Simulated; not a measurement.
**MP2, SCS-MP2 and SOS-MP2 from spin components**

System: C2H5AlF2, singlet, at a GFN2-xTB geometry (such geometries of metal compounds can be far from the true shape). Level: MP2/def2-SV(P). Sums are taken with unrounded values, so a last digit can differ.

The program was given this input:
Input:
```yaml
crystal:
  periodic: [false, false, false]
  atoms:
    - {symbol: Al, position_ang: [0.17871270, 0.15606976, 0.51906966]}
    - {symbol: F, position_ang: [0.37661578, -1.41612559, 0.98089511]}
    - {symbol: F, position_ang: [0.56394024, 1.27585097, 1.66872822]}
    - {symbol: C, position_ang: [-0.47997196, 0.61193741, -1.30451775]}
    - {symbol: C, position_ang: [-0.72947798, -0.65869398, -2.12213020]}
    - {symbol: H, position_ang: [0.24265046, 1.25409075, -1.81743947]}
    - {symbol: H, position_ang: [-1.39895570, 1.20243684, -1.23754169]}
    - {symbol: H, position_ang: [-1.46812331, -1.29289384, -1.63580390]}
    - {symbol: H, position_ang: [0.18551491, -1.23885895, -2.22456291]}
    - {symbol: H, position_ang: [-1.09265612, -0.41067054, -3.11927995]}
basis:
  gaussian:
    orbitals: def2-SV_P_.json
magnetization: {spin_polarized: false}
correlation: {method: mp2}
```
The basis file holds def2-SV(P) in the JSON format of the Basis Set Exchange.

It gave an SCF energy of -519.291635 Eh, a same-spin correlation energy of -0.177108 Eh and an opposite-spin one of -0.507774 Eh.

Q: Work out the MP2, SCS-MP2 (6/5 and 1/3) and SOS-MP2 (1.3 and 0) correlation and total energies.

A: MP2: -0.507774 + (-0.177108) = -0.684883 Eh, total -519.976517 Eh, as the program printed. SCS-MP2: 1.2 × (-0.507774) + (-0.177108)/3 = -0.668365 Eh, total -519.960000 Eh. SOS-MP2: 1.3 × (-0.507774) = -0.660107 Eh, total -519.951741 Eh. Opposite spins carry 74 % of the MP2 correlation; same-spin pairs are already kept apart by exchange.
